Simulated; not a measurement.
## Molecular dynamics of CH$_{4}$Cl$_{2}$Si

Input file:

```yaml
crystal:
  periodic: [false, false, false]
  atoms:
    - { symbol: Si, position_ang: [-0.561516, -0.096932, 0.427443] }
    - { symbol: H, position_ang: [0.934917, -0.123375, 1.356364] }
    - { symbol: Cl, position_ang: [2.144165, 0.29326, 0.606893] }
    - { symbol: C, position_ang: [-0.894275, 1.47444, -0.576512] }
    - { symbol: H, position_ang: [-1.980424, 1.534019, -0.803663] }
    - { symbol: H, position_ang: [-0.601585, 2.373841, 0.001493] }
    - { symbol: H, position_ang: [-0.343984, 1.457514, -1.539018] }
    - { symbol: Cl, position_ang: [-0.820399, -1.639567, -0.973102] }
basis:
  gaussian: { orbitals: def2-SVP }
hamiltonian:
  xc: pbe
  dispersion: d4
md:
  timestep: 0.5
  n_steps: 200
  ensemble: nve
  temperature: 100.0
  initial_velocities: maxwell_boltzmann
  seed: 3001
```

Command:

```bash
$ dft run input.yaml --threads 2 --pin off --max-ram 3072MiB --backend cpu --events-out ev --progress --plain --runs-dir out
```

It starts at the highest image of a converged band, a first-order saddle point between two minima.

Output, in part (one step line in 4, the closing report, with atoms numbered from 0):

```
md step     0: t =     0.00 fs  T =   100.0 K  F+E_penalty+E_count = -33998.61201834 eV  E_kin = 0.077556 eV  conserved = -33998.53446234 eV  (27 SCF iters)
md step     4: t =     2.00 fs  T =    67.6 K  F+E_penalty+E_count = -33998.58639703 eV  E_kin = 0.052410 eV  conserved = -33998.53398668 eV  (30 SCF iters)
md step     8: t =     4.00 fs  T =    71.2 K  F+E_penalty+E_count = -33998.58942696 eV  E_kin = 0.055197 eV  conserved = -33998.53423036 eV  (30 SCF iters)
md step    12: t =     6.00 fs  T =    69.5 K  F+E_penalty+E_count = -33998.58819242 eV  E_kin = 0.053902 eV  conserved = -33998.53429024 eV  (30 SCF iters)
md step    16: t =     8.00 fs  T =    39.9 K  F+E_penalty+E_count = -33998.56483383 eV  E_kin = 0.030909 eV  conserved = -33998.53392497 eV  (23 SCF iters)
md step    20: t =    10.00 fs  T =    64.8 K  F+E_penalty+E_count = -33998.58450208 eV  E_kin = 0.050242 eV  conserved = -33998.53426032 eV  (31 SCF iters)
md step    24: t =    12.00 fs  T =    66.1 K  F+E_penalty+E_count = -33998.58557716 eV  E_kin = 0.051268 eV  conserved = -33998.53430892 eV  (31 SCF iters)
md step    28: t =    14.00 fs  T =    45.1 K  F+E_penalty+E_count = -33998.56893012 eV  E_kin = 0.034997 eV  conserved = -33998.53393322 eV  (24 SCF iters)
md step    32: t =    16.00 fs  T =    71.6 K  F+E_penalty+E_count = -33998.58996800 eV  E_kin = 0.055553 eV  conserved = -33998.53441534 eV  (30 SCF iters)
md step    36: t =    18.00 fs  T =    51.5 K  F+E_penalty+E_count = -33998.57399151 eV  E_kin = 0.039940 eV  conserved = -33998.53405191 eV  (31 SCF iters)
md step    40: t =    20.00 fs  T =    55.0 K  F+E_penalty+E_count = -33998.57666471 eV  E_kin = 0.042644 eV  conserved = -33998.53402087 eV  (31 SCF iters)
md step    44: t =    22.00 fs  T =    89.6 K  F+E_penalty+E_count = -33998.60389300 eV  E_kin = 0.069471 eV  conserved = -33998.53442196 eV  (30 SCF iters)
md step    48: t =    24.00 fs  T =    71.3 K  F+E_penalty+E_count = -33998.58935326 eV  E_kin = 0.055331 eV  conserved = -33998.53402225 eV  (30 SCF iters)
md step    52: t =    26.00 fs  T =    81.5 K  F+E_penalty+E_count = -33998.59746186 eV  E_kin = 0.063226 eV  conserved = -33998.53423542 eV  (30 SCF iters)
md step    56: t =    28.00 fs  T =    83.9 K  F+E_penalty+E_count = -33998.59935544 eV  E_kin = 0.065068 eV  conserved = -33998.53428737 eV  (29 SCF iters)
md step    60: t =    30.00 fs  T =    58.1 K  F+E_penalty+E_count = -33998.57907179 eV  E_kin = 0.045094 eV  conserved = -33998.53397814 eV  (23 SCF iters)
md step    64: t =    32.00 fs  T =    74.9 K  F+E_penalty+E_count = -33998.59235139 eV  E_kin = 0.058105 eV  conserved = -33998.53424592 eV  (30 SCF iters)
md step    68: t =    34.00 fs  T =    71.7 K  F+E_penalty+E_count = -33998.58988790 eV  E_kin = 0.055596 eV  conserved = -33998.53429144 eV  (30 SCF iters)
md step    72: t =    36.00 fs  T =    49.8 K  F+E_penalty+E_count = -33998.57257826 eV  E_kin = 0.038628 eV  conserved = -33998.53395061 eV  (24 SCF iters)
md step    76: t =    38.00 fs  T =    73.9 K  F+E_penalty+E_count = -33998.59166027 eV  E_kin = 0.057290 eV  conserved = -33998.53437026 eV  (29 SCF iters)
md step    80: t =    40.00 fs  T =    60.4 K  F+E_penalty+E_count = -33998.58098996 eV  E_kin = 0.046863 eV  conserved = -33998.53412718 eV  (29 SCF iters)
md step    84: t =    42.00 fs  T =    52.5 K  F+E_penalty+E_count = -33998.57479388 eV  E_kin = 0.040732 eV  conserved = -33998.53406196 eV  (30 SCF iters)
md step    88: t =    44.00 fs  T =    68.2 K  F+E_penalty+E_count = -33998.58720480 eV  E_kin = 0.052883 eV  conserved = -33998.53432150 eV  (30 SCF iters)
md step    92: t =    46.00 fs  T =    55.3 K  F+E_penalty+E_count = -33998.57692537 eV  E_kin = 0.042868 eV  conserved = -33998.53405714 eV  (31 SCF iters)
md step    96: t =    48.00 fs  T =    67.8 K  F+E_penalty+E_count = -33998.58679970 eV  E_kin = 0.052565 eV  conserved = -33998.53423489 eV  (30 SCF iters)
md step   100: t =    50.00 fs  T =    71.6 K  F+E_penalty+E_count = -33998.58978475 eV  E_kin = 0.055505 eV  conserved = -33998.53428022 eV  (31 SCF iters)
md step   104: t =    52.00 fs  T =    49.5 K  F+E_penalty+E_count = -33998.57237763 eV  E_kin = 0.038355 eV  conserved = -33998.53402221 eV  (24 SCF iters)
md step   108: t =    54.00 fs  T =    61.9 K  F+E_penalty+E_count = -33998.58221548 eV  E_kin = 0.048008 eV  conserved = -33998.53420699 eV  (31 SCF iters)
md step   112: t =    56.00 fs  T =    64.7 K  F+E_penalty+E_count = -33998.58448542 eV  E_kin = 0.050193 eV  conserved = -33998.53429232 eV  (29 SCF iters)
md step   116: t =    58.00 fs  T =    46.7 K  F+E_penalty+E_count = -33998.57025854 eV  E_kin = 0.036223 eV  conserved = -33998.53403581 eV  (29 SCF iters)
md step   120: t =    60.00 fs  T =    57.9 K  F+E_penalty+E_count = -33998.57921363 eV  E_kin = 0.044928 eV  conserved = -33998.53428529 eV  (28 SCF iters)
md step   124: t =    62.00 fs  T =    51.1 K  F+E_penalty+E_count = -33998.57379792 eV  E_kin = 0.039635 eV  conserved = -33998.53416331 eV  (28 SCF iters)
md step   128: t =    64.00 fs  T =    44.4 K  F+E_penalty+E_count = -33998.56851334 eV  E_kin = 0.034399 eV  conserved = -33998.53411448 eV  (29 SCF iters)
md step   132: t =    66.00 fs  T =    50.8 K  F+E_penalty+E_count = -33998.57360449 eV  E_kin = 0.039381 eV  conserved = -33998.53422349 eV  (29 SCF iters)
md step   136: t =    68.00 fs  T =    50.0 K  F+E_penalty+E_count = -33998.57287950 eV  E_kin = 0.038773 eV  conserved = -33998.53410632 eV  (29 SCF iters)
md step   140: t =    70.00 fs  T =    64.0 K  F+E_penalty+E_count = -33998.58388916 eV  E_kin = 0.049641 eV  conserved = -33998.53424837 eV  (28 SCF iters)
md step   144: t =    72.00 fs  T =    65.6 K  F+E_penalty+E_count = -33998.58511652 eV  E_kin = 0.050902 eV  conserved = -33998.53421409 eV  (28 SCF iters)
md step   148: t =    74.00 fs  T =    56.5 K  F+E_penalty+E_count = -33998.57794653 eV  E_kin = 0.043829 eV  conserved = -33998.53411758 eV  (29 SCF iters)
md step   152: t =    76.00 fs  T =    61.5 K  F+E_penalty+E_count = -33998.58188068 eV  E_kin = 0.047674 eV  conserved = -33998.53420690 eV  (29 SCF iters)
md step   156: t =    78.00 fs  T =    57.4 K  F+E_penalty+E_count = -33998.57872548 eV  E_kin = 0.044510 eV  conserved = -33998.53421555 eV  (30 SCF iters)
md step   160: t =    80.00 fs  T =    47.4 K  F+E_penalty+E_count = -33998.57087982 eV  E_kin = 0.036770 eV  conserved = -33998.53410943 eV  (30 SCF iters)
md step   164: t =    82.00 fs  T =    52.7 K  F+E_penalty+E_count = -33998.57505923 eV  E_kin = 0.040844 eV  conserved = -33998.53421553 eV  (29 SCF iters)
md step   168: t =    84.00 fs  T =    53.5 K  F+E_penalty+E_count = -33998.57571690 eV  E_kin = 0.041524 eV  conserved = -33998.53419323 eV  (29 SCF iters)
md step   172: t =    86.00 fs  T =    48.0 K  F+E_penalty+E_count = -33998.57144316 eV  E_kin = 0.037249 eV  conserved = -33998.53419397 eV  (28 SCF iters)
md step   176: t =    88.00 fs  T =    38.8 K  F+E_penalty+E_count = -33998.56418720 eV  E_kin = 0.030055 eV  conserved = -33998.53413221 eV  (29 SCF iters)
md step   180: t =    90.00 fs  T =    40.8 K  F+E_penalty+E_count = -33998.56584167 eV  E_kin = 0.031679 eV  conserved = -33998.53416311 eV  (30 SCF iters)
md step   184: t =    92.00 fs  T =    46.5 K  F+E_penalty+E_count = -33998.57029636 eV  E_kin = 0.036062 eV  conserved = -33998.53423437 eV  (30 SCF iters)
md step   188: t =    94.00 fs  T =    44.4 K  F+E_penalty+E_count = -33998.56855048 eV  E_kin = 0.034446 eV  conserved = -33998.53410424 eV  (30 SCF iters)
md step   192: t =    96.00 fs  T =    57.0 K  F+E_penalty+E_count = -33998.57844938 eV  E_kin = 0.044237 eV  conserved = -33998.53421242 eV  (30 SCF iters)
md step   196: t =    98.00 fs  T =    63.8 K  F+E_penalty+E_count = -33998.58371385 eV  E_kin = 0.049516 eV  conserved = -33998.53419822 eV  (28 SCF iters)
md step   200: t =   100.00 fs  T =    61.9 K  F+E_penalty+E_count = -33998.58216186 eV  E_kin = 0.047999 eV  conserved = -33998.53416270 eV  (28 SCF iters)
Total energy: -33998.58219319 eV, -1249.4248505330 hartree
Atom 0 at    -0.738162    -0.111192     0.468174 Å, force     0.140018     0.205183    -0.157316 eV/Å
Atom 1 at     1.212813    -0.069635     1.287752 Å, force    -0.089630    -0.039896     0.114351 eV/Å
Atom 2 at     2.322324     0.301112     0.628009 Å, force     0.027624     0.039721    -0.041546 eV/Å
Atom 3 at    -0.987507     1.430157    -0.640449 Å, force     0.965607     0.329824     0.135678 eV/Å
Atom 4 at    -1.989179     1.440162    -1.100422 Å, force    -0.248397     0.059186    -0.086116 eV/Å
Atom 5 at    -0.816117     2.369865    -0.036344 Å, force    -0.213579    -0.472483    -0.380080 eV/Å
Atom 6 at    -0.221262     1.402069    -1.475629 Å, force    -0.498832     0.024560     0.471772 eV/Å
Atom 7 at    -0.832066    -1.618288    -0.995162 Å, force    -0.082812    -0.146097    -0.056743 eV/Å
Dipole moment:    -0.239113     0.267266     0.051081 e Å
```

All steps were run. The conserved energy stayed within 0.071 meV per atom of its start (net change 0.037 meV per atom), so the integration is sound. A run of 0.1 ps of so small a system gives no equilibrium averages. The orbitals stay closed-shell, which can raise the energy where a bond breaks towards radicals; this wasn't checked here.

Between its relaxed ends the band would form H2–Cl3 and break Si1–H2, Si1–Cl3. These pairs go: H2–Cl3 1.48 → 1.34 Å, Si1–H2 1.76 → 2.12 Å, Si1–Cl3 2.74 → 3.09 Å. In the last frame they stand as after the step (other bonds may differ from the relaxed reactants and products). It ends as CH3ClSi + ClH. Pairs count as bonded within 1.25 times the sum of covalent radii (0.12 Å more for H–H).

Last frame:

```xyz
8
Properties=species:S:1:pos:R:3
Si -0.738 -0.111 0.468
H 1.213 -0.070 1.288
Cl 2.322 0.301 0.628
C -0.988 1.430 -0.640
H -1.989 1.440 -1.100
H -0.816 2.370 -0.036
H -0.221 1.402 -1.476
Cl -0.832 -1.618 -0.995
```

Run time: 4.6 min on 2 threads of Arm Neoverse V2, with other jobs on the host, peak memory 0.12 GiB.
